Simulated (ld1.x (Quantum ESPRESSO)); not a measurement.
## Building the RRKJ potential for hydrogen (H) (LDA (PZ), scalar-relativistic).

| Property | Result |
| --- | --- |
| Element | hydrogen (H) |
| Generator | ld1.x (Quantum ESPRESSO) 7.5 |
| Type | norm-conserving RRKJ (Kleinman–Bylander form) |
| Functional | LDA (PZ) |
| Relativity | scalar-relativistic |
| Frozen core | none |
| Valence charge | 1 |
| Reference configuration | 1s1 |
| Partial waves | 2p channel at 0.3 Ry: rc 0.75 bohr; 1s (bound): rc 0.85 bohr |
| Local potential | the s channel |
| Core correction | none |

All-electron outer shells of the reference configuration (LDA (PZ), scalar-relativistic, ld1.x):

```
shell  level (eV)  outermost node (bohr)  outermost maximum (bohr)
   1s       -6.36                      –                      1.05
```

Q: Does the generator finish with these settings?

A: Yes, a potential is produced and its reference levels are reproduced.

Q: Estimate the cutoffs (Ry, on a coarse ladder) from which the occupation-weighted sum of valence levels, in a spherical-Bessel basis at the reference potential, stays within 10 and 1 mRy of its value at 400 Ry.

A: 30 Ry and 55 Ry.

Q: What does a ghost test show?

A: No extra level below or beside the all-electron valence levels (p, s, d, f tested).

Cost: the run behind this took 1.8 s on one thread (processor not recorded).
